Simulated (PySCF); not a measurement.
The vertical singlet excitations below were computed for one of the candidates. Method: PySCF 2.14.0, density-fitted response routines, TDDFT CAM-B3LYP/def2-SVPD, vertical, gas phase, core orbitals frozen in the response. Geometries: GFN2-xTB, one conformer each.

| state | E (eV) | f | main configurations (H = HOMO, L = LUMO) |
| --- | --- | --- | --- |
| S1 | 4.67 | 0.0097 | H→L (96%) |
| S2 | 5.37 | 0.047 | H→L+1 (94%) |
| S3 | 6.14 | 0.073 | H→L+2 (74%), H→L+3 (14%) |
| S4 | 6.29 | 0.0099 | H→L+3 (46%), H→L+2 (18%), H-1→L (16%) |
| S5 | 6.61 | 0.044 | H-1→L (68%), H→L+3 (14%) |
| S6 | 6.82 | 0.023 | H-2→L (32%), H→L+4 (26%), H→L+5 (13%) |
| S7 | 6.86 | 0.017 | H→L+4 (40%), H-2→L (14%), H→L+3 (9%) |
| S8 | 6.98 | 0.0070 | H→L+6 (21%), H-2→L (19%) |

Orbital energies (eV): HOMO-3 -11.03, HOMO-2 -10.58, HOMO-1 -10.19, HOMO -8.23, LUMO -0.37, LUMO+1 0.16, LUMO+2 0.70.

Question: Which candidate is it?
A. `Cc1[nH]nnc1[SiH3]`
B. `[SiH2](N)[Si@H](C)CF`
C. `CN[Si@H]([SiH3])[SiH2]C#N`
D. `CN[C@H]([SiH3])[SiH2]F`

Answer: C. Its S1, at 4.67 eV, is the lowest among the candidates; the nearest of the others has S1 at 5.57 eV. S1 is HOMO→LUMO (96%). Löwdin shares by element: HOMO nitrogen 47% or more, silicon 21% or more, carbon 9% or more (atoms not listed hold the other 22%); LUMO silicon 64%, carbon 6% or more (atoms not listed hold the other 29%). At the same level the other candidates give, for their lowest levels:
- `C[Si@H](CF)[SiH2]N`: 5.87 eV (f 0.005); 6.86 eV (f 0.008); 7.07 eV (f 0.071); 7.33 eV (f 0.036); 7.38 eV (f 0.014); T1 5.49 eV; HOMO -8.74, LUMO 0.57 eV
- `CN[C@H]([SiH3])[SiH2]F`: 5.57 eV (f 0.003); 5.69 eV (f 0.002); 6.67 eV (f 0.023); 6.78 eV (f 0.020); 6.87 eV (f 0.010); T1 5.38 eV; HOMO -7.77, LUMO 0.79 eV
- `Cc1[nH]nnc1[SiH3]`: 5.68 eV (f 0.008); 6.52 eV (f 0.117); 6.76 eV (f 0.004 summed over 2 states); 7.01 eV (f 0.133); 7.33 eV (f 0.002); T1 4.56 eV; HOMO -8.67, LUMO 0.89 eV

Shape of the structure used: `[CH3:1][NH:2][Si@H:3]([SiH3:4])[SiH2:5][C:6]#[N:7]`: C1–N2–Si3–Si4 58°, N2–Si3–Si5–C6 4°.
Triplets come from the Tamm–Dancoff approximation.

Without π bonds the low states are Rydberg-like; a valence basis with one diffuse set may place them up to an eV too high.

Run times: 4 timed runs behind this (TDDFT CAM-B3LYP/def2-SVPD; inputs of 14 to 17 atoms) took 58 to 99 s of wall time each, on one thread of Arm Neoverse N1 or Arm Neoverse V2 (where recorded). Some hosts were shared with other jobs.
